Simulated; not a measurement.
Th35+, configuration [Kr] 4d10 4f9 (the NIST ground configuration). Calculated with a radial shooting solver on a logarithmic mesh with Libxc functionals: scalar-relativistic Kohn-Sham, SCAN, spin-polarised, spherical densities, finite nucleus; open shells are filled with parallel spins first (spin-orbit coupling, left out, can overturn this in heavy ions); meta-GGA in the generalised Kohn-Sham scheme; Fermi nuclear charge, rms radius 5.7848 fm.

Unscreened Slater integrals over Kohn-Sham orbitals (eV). They are taken over the spin-up orbitals.

F0(4f,4f): 73.942
F2(4f,4f): 39.067
F4(4f,4f): 25.466
F6(4f,4f): 18.623
F0(4f,4d): 71.232
F2(4f,4d): 35.631
F4(4f,4d): 23.170
G1(4f,4d): 37.657
G3(4f,4d): 25.621
G5(4f,4d): 18.717
F0(4f,4p): 71.899
F2(4f,4p): 36.490
G2(4f,4p): 29.802
G4(4f,4p): 21.633
F0(4d,4d): 69.880
F2(4d,4d): 35.713
F4(4d,4d): 24.236
F0(4d,4p): 70.418
F2(4d,4p): 36.214
G1(4d,4p): 45.394
G3(4d,4p): 28.919
F0(4p,4p): 71.130
F2(4p,4p): 37.158

Derived for the open shells (J is the average intra-shell exchange parameter used in DFT+U). 4f: F4/F2 = 0.652, F6/F2 = 0.477, J = (286 F2 + 195 F4 + 250 F6)/6435 = 3.231 eV.

Timing: the calculation behind this took 0.26 s on one thread (processor not recorded).
